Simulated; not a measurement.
C10H18Hf⁻, that is HfCp*H3 with one electron more, relaxed as a doublet with UKS PBE-D4/def2-SVP, starting from the PBE-D4/def2-SVP geometry of the neutral singlet. Force threshold 0.03 eV/Å.

In the def2 sets Hf takes a core potential; there is no spin–orbit coupling. The highest occupied level of the relaxed charge -1 doublet lies above zero (up to 1.65 eV). By energy differences its removal costs 0.13 eV (each at its own geometry, to the charge 0 singlet, at PBE0-D4/def2-TZVP). The relaxation made no stability test and no search for a lower SCF solution. No other spin state of charge -1 was run.

Start:

```xyz
29

Hf    0.095   -1.836    0.286
C    -2.719    0.352    0.276
C    -1.229    0.265    0.110
C    -0.246    0.478    1.136
C    -0.542    0.677    2.594
C     1.054    0.449    0.532
C     2.366    0.723    1.207
C     0.878    0.217   -0.879
C     1.986    0.169   -1.890
C    -0.528    0.104   -1.136
C    -1.179   -0.137   -2.466
H    -3.068    1.395    0.110
H    -3.039    0.049    1.291
H    -3.254   -0.296   -0.445
H     0.328    0.416    3.228
H    -1.401    0.060    2.926
H    -0.804    1.736    2.806
H     3.187    0.111    0.785
H     2.654    1.790    1.081
H     2.323    0.512    2.293
H     2.870   -0.384   -1.513
H     2.330    1.196   -2.144
H     1.665   -0.322   -2.829
H    -0.465   -0.549   -3.205
H    -1.592    0.808   -2.884
H    -2.028   -0.849   -2.388
H     1.326   -2.116    1.678
H     0.662   -2.621   -1.324
H    -1.632   -2.396    0.765
```

```
        step  energy (eV)  largest force component (eV/Å)  SCF passes
           1  -11949.2275                           0.740          34
           2  -11949.3791                           0.386          37
           3  -11949.4619                           0.243          32
           4  -11949.4981                           0.126          34
           5  -11949.5177                           0.117          26
           6  -11949.5304                           0.206          25
           7  -11949.5388                           0.120          26
8 (rejected)  -11949.5084                           0.613          26
           9  -11949.5433                           0.080          27
          10  -11949.5441                           0.057          21
          11  -11949.5445                           0.049          21
          12  -11949.5450                           0.024          24
```

Force components are those of the run's own axes.

End:

```csv
atom,x (Å),y (Å),z (Å)
Hf1,-0.116,-1.847,0.323
C2,-2.712,0.515,0.261
C3,-1.237,0.258,0.116
C4,-0.227,0.474,1.137
C5,-0.519,0.702,2.591
C6,1.071,0.461,0.514
C7,2.378,0.712,1.204
C8,0.892,0.228,-0.881
C9,1.978,0.193,-1.914
C10,-0.519,0.096,-1.136
C11,-1.167,-0.141,-2.468
H12,-2.969,1.595,0.110
H13,-3.083,0.233,1.268
H14,-3.307,-0.063,-0.475
H15,0.380,0.522,3.215
H16,-1.313,0.016,2.964
H17,-0.875,1.740,2.801
H18,3.212,0.187,0.695
H19,2.634,1.800,1.231
H20,2.360,0.344,2.249
H21,2.935,-0.166,-1.483
H22,2.166,1.202,-2.356
H23,1.722,-0.496,-2.743
H24,-0.444,-0.545,-3.204
H25,-1.608,0.789,-2.903
H26,-1.999,-0.877,-2.395
H27,1.023,-2.030,1.849
H28,0.638,-2.540,-1.295
H29,-1.294,-3.364,0.725
```

By distances, no bond broke or formed. The bond that changes most is Hf1–C8, from 2.49 to 2.60 Å (atoms count from 1).

No frequencies were taken in this run, so the end may be a saddle point.

It took 30 s on 2 threads of AMD EPYC 7R13 on a shared host and a share (18 GiB) of an NVIDIA H100 80GB HBM3, peak host memory 0.96 GiB.
